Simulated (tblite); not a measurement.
C4H7ClFSi2 (doublet state).
SMILES with atom numbers: `[CH3:1][C:2]#[C:3][Si@@:4]([F:5])([SiH2:6])[CH2:7][Cl:8]` (hydrogens: H9, H10, H11 on C1; H12, H13 on Si6; H14, H15 on C7)

The geometry is computed with GFN2-xTB (gas phase). This method treats the open shell by occupation alone, without spin polarisation.

Q: List the bond lengths, angles and torsions at this level.

A: 
```tsv
bond	length (Å)
C1–C2	1.443
C2≡C3	1.208
C3–Si4	1.848
Si4–F5	1.631
Si4–Si6	2.272
Si4–C7	1.920
C7–Cl8	1.787
C1–H9, C1–H10, C1–H11	1.090
Si6–H12, Si6–H13	1.465
C7–H14	1.087
C7–H15	1.088
```

Bonds in one row agree within 0.01 Å and their mean is given. A selection of angles:
```tsv
angle	degrees
C2–C1–H9	109.9
H9–C1–H10	109.1
C1–C2–C3	177.5
C2–C3–Si4	172.4
C3–Si4–F5	104.1
C3–Si4–Si6	125.2
C3–Si4–C7	106.0
F5–Si4–Si6	106.9
F5–Si4–C7	103.0
Si6–Si4–C7	109.4
Si4–Si6–H12	119.3
Si4–Si6–H13	118.1
H12–Si6–H13	107.4
Si4–C7–Cl8	110.7
Si4–C7–H14	112.8
Si4–C7–H15	111.7
Cl8–C7–H14	106.4
Cl8–C7–H15	106.5
H14–C7–H15	108.4
```

Dihedral angles: C3–Si4–C7–Cl8 -97° (anticlinal).

The 2 C–C bonds span 1.208 Å (C2≡C3, drawn triple) to 1.443 Å (C1–C2, drawn single), a spread of 0.235 Å. Si6 (silicon bonded to Si and 2 H) is pyramidal (angles 119.3°, 118.1° and 107.4°, sum 344.9°, 0.38 Å off the plane of its three neighbours). Si4 (silicon bonded to 2 C, F and Si) has angles from 103.0° to 125.2°. The 2 C–Si bonds span 1.848 Å (C3–Si4, drawn single) to 1.920 Å (Si4–C7, drawn single), a spread of 0.072 Å.

Point group: C1 (no symmetry element, even within 0.4 Å). Its lowest GFN2-xTB frequency is 6i cm⁻¹, too small to tell a flat minimum from a shallow saddle. Torsions: C3–Si4–Si6–H 70° and -64°, C3–Si4–C7–Cl8 -97°. 2 starts were optimised and ended at 0.00 and 2.34 kcal/mol (GFN2-xTB); the lowest of these is shown.

One conformer stands for the species.

Wall times with 15 atoms in the input: GFN2-xTB harmonic vibrations run, 0.72 s; GFN2-xTB geometry optimisation, 1.6 s. They ran on one thread of Arm Neoverse V1. Each time covers all that its run computed. The hosts were shared with other jobs, which can slow a run.
